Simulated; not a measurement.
Starting geometry of a relaxation: F3OSi (intended: SMILES [O][Si](F)(F)F), positions of O1 and F3 exchanged.

```xyz
5

O     -0.4040     1.4703    -0.3544
Si     0.0638     0.0018    -0.0007
F      1.6021    -0.1791     0.2385
F     -0.7601    -0.4015     1.3000
F     -0.5018    -0.8915    -1.1833
```
Charge 0, spin multiplicity 2.

Q: Describe the outcome of relaxing it with PBE0/def2-TZVP, unrestricted.

A: After 9 energy evaluations the energy has fallen by 4.08 kcal/mol and the intended bonds are there. The end point (Cs): minimum.

Final geometry:
```xyz
5

O     -0.3753     1.5391    -0.4013
Si     0.0078    -0.0114     0.0133
F      1.5466    -0.1828     0.2413
F     -0.7112    -0.4485     1.3329
F     -0.4678    -0.8964    -1.1860
```

At the end point <S²> = 0.75. Bonds are judged by distance (1.2 times the sum of covalent radii, 1.32 for bridging hydrogen, 1.5 where pieces are held stiffly; atoms across a flat four-ring of two O, N, S or halogen bridges, and doubly bridged s-block atoms, are not joined).
